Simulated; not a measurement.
Reactions of `[CH3][GeH]([F])[NH]C(C)(C)C`.

Program: an electronic-structure code. Geometries: PBE0-D4/def2-TZVP. ΔE: electronic, gas phase. CBS: MP2 limit from def2 TZ/QZ plus the TZ coupled-cluster correction, frozen cores. This one scheme is used for every species. DFT in def2-TZVPP. Elements past krypton have def2 core potentials. For Ge, I, In outer-core shells are correlated without core-valence functions, which leaves a few kJ/mol of doubt a bond. Scalar relativity is left out up to krypton. Each species was taken in one conformer, which may not be the lowest.

```csv
reaction,CCSD(T)/CBS(def2) (eV)
`[CH3][GeH]([F])[NH]C(C)(C)C` + `[F][InH][F]` → `[CH3][GeH2][F]` + `CC(C)(C)[NH][In]([F])[F]`,?
`[CH3][GeH]([F])[NH]C(C)(C)C` + `BN` → `B[NH][GeH]([CH3])[F]` + `CC(C)(C)N`,0.09
`[CH3][GeH]([F])[NH]C(C)(C)C` + H₂S → `[CH3][GeH]([F])[SH]` + `CC(C)(C)N`,?
`[CH3][GeH]([F])[NH]C(C)(C)C` + HI → `CC(C)(C)I` + `[CH3][GeH]([NH2])[F]`,-0.33
`[CH3][GeH]([F])[NH]C(C)(C)C` + H–F → `[CH3][GeH]([F])[F]` + `CC(C)(C)N`,-0.46
`[CH3][GeH]([F])[NH]C(C)(C)C` + `N[Si](F)(F)F` → `CC(C)(C)N[Si](F)(F)F` + `[CH3][GeH]([NH2])[F]`,0.01
```

Fill in the missing values. (Estimate.)

The program gave: `[CH3][GeH]([F])[NH]C(C)(C)C` + `[F][InH][F]` → `[CH3][GeH2][F]` + `CC(C)(C)[NH][In]([F])[F]`: +0.21 eV; `[CH3][GeH]([F])[NH]C(C)(C)C` + H₂S → `[CH3][GeH]([F])[SH]` + `CC(C)(C)N`: -0.27 eV.

Largest T1 diagnostic: 0.017, for `[F][InH][F]`.

Wall-clock times of runs on species here: PBE0-D4/def2-TZVP vibrational analysis (13 runs), 1.2 s to 5.1 min each. They ran on 2 to 4 threads of various AMD EPYC, Arm Neoverse and Intel Xeon processors (where recorded), plus one NVIDIA H100 GPU for one of the runs. Some shared hosts and GPUs; development build.
